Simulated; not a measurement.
Effect of the nuclear size on neutral tennessine, [Rn] 5f14 6d10 7s2 7p5. All-electron calculation, Dirac Kohn-Sham, exchange-only LDA, spin-unpolarised, spherical densities, finite nucleus; open shells fill j = l - 1/2 first; Fermi nuclear charge, rms radius 6.13 fm. Program: a radial shooting solver on a logarithmic mesh with Libxc functionals. The rms radius is varied about that value; shifts are against it.

rms radius (fm)	total energy shift (eV)	density at nucleus (e/bohr^3)	1s1/2 shift (meV)	2s1/2 shift (meV)	6s1/2 shift (meV)	6p1/2 shift (meV)	7s1/2 shift (meV)	7p1/2 shift (meV)	7p3/2 shift (meV)
4.9828	-1600	6.86e+07	-551000	-125000	-711	-128	-115	-12.6	4.51
5.7489	-528	5.906e+07	-182000	-41400	-235	-42.6	-37.9	-4.17	1.50
6.1289	0	5.524e+07	0.000	0.000	0.000	0.000	0.000	0.000	0.000
6.4476	442	5.238e+07	153000	34600	196	35.8	31.6	3.51	-1.25
7.465	1850	4.491e+07	638000	144000	818	150	132	14.7	-5.26

Slopes of the eigenvalues against <r^2> in GHz/fm^2, as finite differences over the two radii next to the reference (eigenvalue slopes, not the field-shift constants of lines): 1s1/2 9500000, 2s1/2 2160000, 6s1/2 12200, 6p1/2 2220, 7s1/2 1970, 7p1/2 218, 7p3/2 -78.0.

Timing: 5 timed runs behind this needed 0.17 to 0.18 s of wall time each (median 0.18 s), on one thread (processor not recorded).
